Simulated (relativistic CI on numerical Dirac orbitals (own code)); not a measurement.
## Energy levels of Ra78+

These numbers are calculated, not measured: Dirac-Coulomb-Breit CI, orbitals from a KLI potential per configuration, QED by a radiative potential, unscaled Slater integrals (own radial code, finite nucleus).

Configurations in the expansion (outside the closed core 1s2): 2s2 2p6, 2s2 2p5 3s, 2s2 2p5 3p, 2s2 2p5 3d, 2s 2p6 3s, 2s 2p6 3p, 2s 2p6 3d, 2s2 2p5 4s, 2s2 2p5 4p, 2s2 2p5 4d, 2s2 2p5 4f, 2s2 2p4 3s2, 2s2 2p4 3s 3p, 2s2 2p4 3s 3d, 2s2 2p4 3p2, 2s 2p6 4s. Levels of other configurations are missing.

```csv
No.,Configuration,Term,J,E (eV),%,jj configuration (%)
1,2s2 2p6,1S,0,0.0,100,closed (100)
2,2s2 2p5 3s,3P°,2,11789.0,100,2p3/2^3 3s (100)
3,2s2 2p5 3s,1P°,1,11800.1,66,2p3/2^3 3s (100)
4,2s2 2p5 3p,3P,1,11987.9,50,2p3/2^3 3p1/2 (100)
5,2s2 2p5 3p,3D,2,11988.6,50,2p3/2^3 3p1/2 (100)
6,2s2 2p5 3p,3D,3,12862.3,100,2p3/2^3 3p3/2 (100)
7,2s2 2p5 3p,1P,1,12863.3,56,2p3/2^3 3p3/2 (100)
8,2s2 2p5 3p,3P,2,12879.4,67,2p3/2^3 3p3/2 (100)
9,2s2 2p5 3p,1S,0,12953.4,64,2p3/2^3 3p3/2 (100)
10,2s2 2p5 3d,3P°,0,13061.6,100,2p3/2^3 3d3/2 (100)
11,2s2 2p5 3d,3F°,3,13071.8,54,2p3/2^3 3d3/2 (100)
12,2s2 2p5 3d,3P°,1,13073.7,61,2p3/2^3 3d3/2 (99)
13,2s2 2p5 3d,3D°,2,13083.7,54,2p3/2^3 3d3/2 (100)
14,2s2 2p5 3d,3F°,4,13260.5,100,2p3/2^3 3d5/2 (100)
15,2s2 2p5 3d,1D°,2,13270.3,48,2p3/2^3 3d5/2 (100)
16,2s2 2p5 3d,3D°,3,13282.6,71,2p3/2^3 3d5/2 (100)
17,2s2 2p5 3d,1P°,1,13317.0,62,2p3/2^3 3d5/2 (99)
18,2s2 2p5 3s,3P°,0,14932.9,100,2p1/2 2p3/2^4 3s (100)
19,2s2 2p5 3s,3P°,1,14936.2,66,2p1/2 2p3/2^4 3s (100)
20,2s2 2p5 3p,3D,1,15123.1,74,2p1/2 2p3/2^4 3p1/2 (100)
21,2s2 2p5 3p,3P,0,15189.8,64,2p1/2 2p3/2^4 3p1/2 (100)
22,2s 2p6 3s,3S,1,15574.1,100,2s 3s (100)
23,2s 2p6 3s,1S,0,15622.8,100,2s 3s (100)
24,2s 2p6 3p,3P°,1,15776.9,67,2s 3p1/2 (100)
25,2s 2p6 3p,3P°,0,15778.5,100,2s 3p1/2 (100)
26,2s2 2p5 3p,3D,2,16011.4,50,2p1/2 2p3/2^4 3p3/2 (100)
27,2s2 2p5 3p,3P,1,16012.8,50,2p1/2 2p3/2^4 3p3/2 (100)
28,2s2 2p5 3d,3F°,2,16216.3,75,2p1/2 2p3/2^4 3d3/2 (100)
29,2s2 2p5 3d,3D°,1,16243.3,49,2p1/2 2p3/2^4 3d3/2 (100)
30,2s2 2p5 3d,3P°,2,16413.9,47,2p1/2 2p3/2^4 3d5/2 (100)
31,2s2 2p5 3d,3F°,3,16417.4,44,2p1/2 2p3/2^4 3d5/2 (100)
32,2s 2p6 3p,3P°,2,16656.2,99,2s 3p3/2 (99)
33,2s 2p6 3p,1P°,1,16664.4,67,2s 3p3/2 (100)
34,2s 2p6 3d,3D,1,16860.5,100,2s 3d3/2 (100)
35,2s 2p6 3d,3D,2,16865.5,65,2s 3d3/2 (99)
36,2s2 2p5 4s,3P°,2,16875.0,100,2p3/2^3 4s (100)
37,2s2 2p5 4s,1P°,1,16878.3,67,2p3/2^3 4s (100)
38,2s2 2p5 4p,3P,1,16956.0,50,2p3/2^3 4p1/2 (100)
39,2s2 2p5 4p,3D,2,16956.8,50,2p3/2^3 4p1/2 (99)
40,2s 2p6 3d,3D,3,17052.6,100,2s 3d5/2 (100)
41,2s 2p6 3d,1D,2,17071.0,66,2s 3d5/2 (99)
42,2s2 2p5 4p,3D,3,17315.2,100,2p3/2^3 4p3/2 (100)
43,2s2 2p5 4p,1P,1,17315.7,56,2p3/2^3 4p3/2 (100)
44,2s2 2p5 4p,3P,2,17321.6,67,2p3/2^3 4p3/2 (100)
45,2s2 2p5 4p,1S,0,17346.5,66,2p3/2^3 4p3/2 (100)
46,2s2 2p5 4d,3P°,0,17390.9,100,2p3/2^3 4d3/2 (100)
47,2s2 2p5 4d,3F°,3,17394.3,53,2p3/2^3 4d3/2 (100)
48,2s2 2p5 4d,3P°,1,17395.2,60,2p3/2^3 4d3/2 (99)
49,2s2 2p5 4d,3D°,2,17398.6,54,2p3/2^3 4d3/2 (100)
50,2s2 2p5 4d,3F°,4,17476.1,100,2p3/2^3 4d5/2 (100)
51,2s2 2p5 4d,1D°,2,17479.8,48,2p3/2^3 4d5/2 (100)
52,2s2 2p5 4d,3D°,3,17484.2,71,2p3/2^3 4d5/2 (100)
53,2s2 2p5 4d,1P°,1,17496.6,63,2p3/2^3 4d5/2 (99)
54,2s2 2p5 4f,3G,4,17518.5,53,2p3/2^3 4f5/2 (100)
55,2s2 2p5 4f,3D,1,17519.3,100,2p3/2^3 4f5/2 (100)
56,2s2 2p5 4f,3F,2,17521.9,49,2p3/2^3 4f5/2 (100)
57,2s2 2p5 4f,3F,3,17522.8,50,2p3/2^3 4f5/2 (100)
58,2s2 2p5 4f,3G,5,17556.0,100,2p3/2^3 4f7/2 (100)
59,2s2 2p5 4f,1D,2,17559.0,59,2p3/2^3 4f7/2 (100)
60,2s2 2p5 4f,1F,3,17559.7,43,2p3/2^3 4f7/2 (100)
61,2s2 2p5 4f,3F,4,17560.5,72,2p3/2^3 4f7/2 (100)
62,2s2 2p5 4s,3P°,0,20021.7,100,2p1/2 2p3/2^4 4s (100)
63,2s2 2p5 4s,3P°,1,20022.5,67,2p1/2 2p3/2^4 4s (100)
64,2s2 2p5 4p,3D,1,20099.7,74,2p1/2 2p3/2^4 4p1/2 (100)
65,2s2 2p5 4p,3P,0,20122.1,66,2p1/2 2p3/2^4 4p1/2 (100)
66,2s2 2p5 4p,3P,1,20463.2,50,2p1/2 2p3/2^4 4p3/2 (100)
67,2s2 2p5 4p,3D,2,20463.8,50,2p1/2 2p3/2^4 4p3/2 (100)
68,2s2 2p5 4d,3F°,2,20541.4,75,2p1/2 2p3/2^4 4d3/2 (100)
69,2s2 2p5 4d,3D°,1,20551.5,50,2p1/2 2p3/2^4 4d3/2 (100)
70,2s2 2p5 4d,3P°,2,20627.0,48,2p1/2 2p3/2^4 4d5/2 (100)
```

Energies count from the lowest computed level; ° marks odd parity. Filled j subshells are mostly left out of the jj labels.

The mean weight of the leading LS term, summed over parents, in these 70 levels is 70 %, and that of the leading jj configuration (from the same eigenvectors) 100 %, so jj coupling describes them better and the LS labels are nominal.

At this charge energies of transitions that change n are usually good to better than 1 %, and those within a shell (Δn = 0) to a few per cent.

LS names give the leading component of a level, which can be under half, so a name can repeat, a term be missing and a line seem to break the LS rules.

Run time: the calculation behind this took 0.43 s of wall time on one thread (processor not recorded).
